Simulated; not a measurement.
Reactions of `[BH2][GaH][O]CC`.

Computed with an electronic-structure code on PBE0-D4/def2-TZVP structures; ΔE is electronic, products minus reactants. CCSD(T)/CBS adds triple-zeta CCSD(T) − MP2 to the extrapolated MP2 energy (def2 sets, frozen cores). This one scheme is used for every species. Functionals use def2-TZVPP. For Ga, Ge, Se outer-core shells are correlated without core-valence functions, which leaves a few kJ/mol of doubt a bond. Scalar relativity is left out up to krypton. Each species was taken in one conformer, which may not be the lowest.

```
                                                                       reaction  ωB97X-V (eV)  ωB97M-V (eV)  HF/CBS(def2) (eV)  CCSD(T)/CBS(def2) (eV)
                           `[BH2][GaH][O]CC` + `CC=N` → `BN=CC` + `CC[O][GaH2]`         -1.33         -1.40              -1.22                   -1.29
                  `[BH2][GaH][O]CC` + `C[SiH3]` → `[BH2][GaH][SiH2]C` + ethanol          0.58          0.56               0.73                    0.56
                         `[BH2][GaH][O]CC` + `N=C=O` → `BN=C=O` + `CC[O][GaH2]`         -1.25         -1.28              -1.37                   -1.20
                            `[BH2][GaH][O]CC` + H₂Se → `B[SeH]` + `CC[O][GaH2]`         -1.02         -1.05              -0.97                   -1.04
                   `[BH2][GaH][O]CC` + `OC(O)F` → `CCOC(O)F` + `[BH2][GaH][OH]`         -0.08         -0.08              -0.03                   -0.07
          `[BH2][GaH][O]CC` + `[CH3][GeH3]` → `[BH2][GaH][GeH2][CH3]` + ethanol          0.37          0.32               0.47                    0.32
       `[BH2][GaH][O]CC` + `[SiH3]N[SiH3]` → `BN([SiH3])[SiH3]` + `CC[O][GaH2]`         -1.38         -1.43              -1.33                   -1.37
                           `[BH2][GaH][O]CC` + `C=CS` → `BSC=C` + `CC[O][GaH2]`         -1.20         -1.24              -1.12                   -1.19
`[BH2][GaH][O]CC` + `C[NH][GaH][CH3]` → `CC[N](C)[GaH][CH3]` + `[BH2][GaH][OH]`         -0.17         -0.19              -0.02                   -0.24
           `[BH2][GaH][O]CC` + `C[Si](O)(O)O` → `BO[Si](C)(O)O` + `CC[O][GaH2]`         -1.51         -1.55              -1.61                   -1.46
```

Largest T1 diagnostic: 0.018, for `N=C=O`.

Wall times of runs on species here (3 to 18 atoms): PBE0-D4/def2-TZVPP single point (24 runs), 0.56 to 13 s each on 2 to 4 threads, plus one NVIDIA H100 GPU for 4 of the runs; B97M-V/def2-TZVPP single point (21 runs), 1.8 to 18 s each on 2 to 4 threads, plus one NVIDIA H100 GPU for one of the runs; CCSD(T)/def2-TZVPP single point (24 runs), 1.4 s to 6.7 min each on 2 to 4 threads, plus one NVIDIA H100 GPU for 6 of the runs; PBE0-D4/def2-TZVP vibrational analysis (20 runs), 4.5 s to 3.5 min each on 2 to 4 threads, plus one NVIDIA H100 GPU for one of the runs. They ran on various AMD EPYC, Arm Neoverse and Intel Xeon processors (where recorded). Some hosts and some GPUs were shared with other jobs. The program was a development build.
